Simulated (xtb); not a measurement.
Someone meant to run GFN2-xTB in xtb on trifluoroacetic acid (C2HF3O2), singlet, at a GFN2-xTB geometry, atoms displaced at random by about 0.06 Å a coordinate.

xtb was given this input:
```
$ xtb mol.xyz --gfn 2 --chrg 0 --uhf 0 --ohess --alpb toleune --json

# file mol.xyz
8

O      1.70264646    -0.92646294     0.33080134
C      1.00337548     0.21969160     0.02974446
O      1.56118000     1.38045172    -0.30245906
C     -0.52153023     0.01540845    -0.04891515
F     -1.12075805    -0.45062830     1.14748957
F     -1.23589196     1.08729452    -0.47219421
F     -0.91837504    -1.01198375    -0.97774105
H      2.57172537    -0.75443017     0.33059767
```

The log (banner, timings and long lists left out):

```
   ID    Z sym.   atoms
    1    8 O      1, 3
    2    6 C      2, 4
    3    9 F      5-7
    4    1 H      8

           -------------------------------------------------
          |                Calculation Setup                |
           -------------------------------------------------

########################################################################
[ERROR] Program stopped due to fatal error
-2- Could not setup defaults
-1- solv_model_loadInternalParam: solvent: 'toleune' is not parametrized
########################################################################
```

Task: What went wrong, and how is it mended?

Result: The solvent name is misspelt. The program stops before any SCF cycle: `-1- solv_model_loadInternalParam: solvent: 'toleune' is not parametrized`. Mend: a solvent from the ALPB list, or none as in the mended run.
```diff
-$ xtb mol.xyz --gfn 2 --chrg 0 --uhf 0 --ohess --alpb toleune --json
+$ xtb mol.xyz --gfn 2 --chrg 0 --uhf 0 --ohess --json
```
The mended run converges to -27.11497 Eh.
